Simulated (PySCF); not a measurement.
C4H6BF, SMILES C1B(CCC=1)F.

Geometry optimised at TPSSh-D3(BJ)/def2-SVP. The structure was generated by enumeration, and PubChem lists no compound with its InChIKey, so it may never have been made. The values are those of a single conformer.

Two levels are set side by side: PBE/def2-TZVP (PySCF) and M06-2X/def2-TZVP (PySCF). Same geometry, gas phase. Differences are taken from unrounded values.

| quantity | M06-2X | PBE | PBE minus M06-2X |
|---|---|---|---|
| orbital gap (eV) | 8.94 | 4.78 | -4.16 |
| highest occupied level (eV) | -9.08 | -6.79 | 2.29 |
| lowest empty level (eV) | -0.14 | -2.01 | -1.86 |
| dipole moment (D) | 2.16 | 2.06 | -0.10 |
| mean polarisability (bohr³) | 56.3 | 59.1 | 2.8 |

PBE's occupied levels lie high since its potential decays too fast outside the molecule; exact exchange lowers them and widens the gap. Loosely held outer electrons make PBE densities more polarisable. Differences between two approximate levels are no errors against the true value.

Rough cost on one machine, each run with all the roots and properties that it gave: M06-2X against PBE about 3 times.
